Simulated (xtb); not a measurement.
H₄P, charge +1, singlet, geometry from GFN2-xTB.

Here is a job for xtb.
```
$ xtb mol.xyz --gfn 2 --chrg 1 --grad --json

# file mol.xyz
5

P     -0.00000000    -0.00000000    -0.00000000
H     -0.00987336     1.28259337    -0.49515063
H      1.12686123    -0.65279636    -0.44086058
H     -1.11826107    -0.66909633    -0.43831456
H      0.00127320     0.03929932     1.37432577
```

Problem. Give the HOMO-LUMO gap at the level GFN2-xTB (xtb).

Solution. 8.49 eV

Problem. What is the computed total energy (GFN2-xTB)?

Solution. -4.0782 Eh

Problem. What partial charges in atom order does GFN2-xTB give?

Solution. P1 0.42, H2 0.14, H3 0.14, H4 0.14, H5 0.14
